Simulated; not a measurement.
`BB(C)O` + H–F → `BB(C)F` + H₂O  (ligand exchange at a B–O bond)

Isolated molecules relaxed with PBE0-D4/def2-TZVP; ΔE leaves out vibrations. CBS: MP2 limit from def2 TZ/QZ plus the TZ coupled-cluster correction, frozen cores. This one scheme is used for every species. One conformer a species, not always the lowest.

```
 species  CCSD(T)/CBS(def2) energy (Eh)
`BB(C)O`                     -166.44417
     H–F                     -100.39570
`BB(C)F`                     -190.46407
     H₂O                      -76.37941
```

(1) Work out ΔE.

(2) What do rigid-rotor, harmonic-oscillator terms from PBE0-D4/def2-TZVP frequencies (298.15 K, 1 bar) make of the CCSD(T)/CBS value? (Best estimate.)

Largest T1 diagnostic among the species: 0.012.

Results:

(1) ΔE = (-190.46407) + (-76.37941) − (-166.44417) − (-100.39570) = -0.00361 Eh = -2.3 kcal/mol.

(2) Computed: ΔZPE = -0.5 kcal/mol, ΔH = -2.6 kcal/mol, ΔS = 16 J/(mol·K), ΔG = -3.7 kcal/mol. Modes under 50 cm⁻¹ make the entropy rough.

Leaving LDA and LC-ωPBE aside and taking each functional with its dispersion term where it has one, the values, not all of them listed here, spread over 2.1 kcal/mol, from BHLYP-D4 to revPBE-D4. LDA lies +1.3 kcal/mol from PBE without D4. In def2-TZVPP, CCSD(T) changes the Hartree–Fock value by +3.3 kcal/mol (the triples alone add +0.5 kcal/mol) and MP2 changes it by +3.9 kcal/mol.

Wall times of runs on species here (2 to 10 atoms): revPBE-D4/def2-TZVPP single point (4 runs), 0.15 to 2.1 s each; PBE0-D4/def2-TZVPP single point (4 runs), 0.15 to 2.5 s each; PBE0-D4/def2-TZVP relaxation (4 runs), 0.76 to 57 s each; PBE0-D4/def2-TZVP vibrational analysis (4 runs), 0.8 s to 2 min each. They ran on 2 threads of AMD EPYC 7B13 or Arm Neoverse V1 (where recorded). Some hosts were shared, and the program was a development build.
